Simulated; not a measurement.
All-electron atom: Sg8+ in [Rn] 5f12.

All-electron calculation, scalar-relativistic Kohn-Sham, LDA (Slater exchange, VWN5 correlation), spin-polarised, spherical densities, finite nucleus; open shells are filled with parallel spins first (spin-orbit coupling, left out, can overturn this in heavy ions); Fermi nuclear charge, rms radius 5.97 fm (estimated from 0.836 A^(1/3) + 0.57 fm). Program: a radial shooting solver on a logarithmic mesh with Libxc functionals.

Energy parts (eV):
part                       energy
total                 -1099867.38
kinetic                1392909.56
electron-nucleus      -2864041.87
Hartree                 387341.68
exchange-correlation    -16076.75

Orbitals (lengths in bohr, moments of r in powers of bohr):
orbital  occ.  eigenvalue (eV)       <r^4>      <r>
1s up       1        -165701.7   8.816e-08  0.01088
1s down     1        -165701.7   8.816e-08  0.01088
2s up       1        -32942.41  0.00001115  0.04561
2s down     1        -32942.38  0.00001115  0.04561
2p up       3        -25717.83  0.00001217  0.04467
2p down     3        -25717.80  0.00001217  0.04467
3s up       1        -8773.123   0.0003935   0.1184
3s down     1        -8772.695   0.0003935   0.1184
3p up       3        -6827.836   0.0005384   0.1263
3p down     3        -6827.377   0.0005384   0.1263
3d up       5        -5501.141   0.0004272   0.1160
3d down     5        -5500.759   0.0004272   0.1159
4s up       1        -2506.161    0.007458   0.2532
4s down     1        -2505.845    0.007457   0.2532
4p up       3        -1874.709     0.01141   0.2797
4p down     3        -1874.416     0.01140   0.2797
4d up       5        -1369.478     0.01389   0.2887
4d down     5        -1369.153     0.01388   0.2887
4f up       7        -878.7385     0.01321   0.2761
4f down     7        -878.2935     0.01319   0.2761
5s up       1        -698.4741      0.1129   0.5050
5s down     1        -697.2831      0.1127   0.5047
5p up       3        -490.7465      0.1975   0.5775
5p down     3        -489.3294      0.1973   0.5773
5d up       5        -311.0566      0.3503   0.6564
5d down     5        -309.5486      0.3507   0.6563
5f up       7        -144.6791      0.9977   0.8152
5f down     5        -143.2522       1.012   0.8170
6s up       1        -201.4970       2.020    1.043
6s down     1        -200.4071       2.037    1.045
6p up       3        -145.4604       4.275    1.255
6p down     3        -144.7050       4.324    1.259

The highest occupied level is 5f down at -143.25 eV. The electron density at the nucleus is 2.33e+07 e/bohr^3 (large components only). The spin density at the nucleus is -13.84 e/bohr^3 (1s -0.01, 2s -4.76, 3s -19.27, 4s 13.22, 5s -51.10, 6s 48.08).

Run time: the run behind this needed 0.42 s on one thread (processor not recorded).
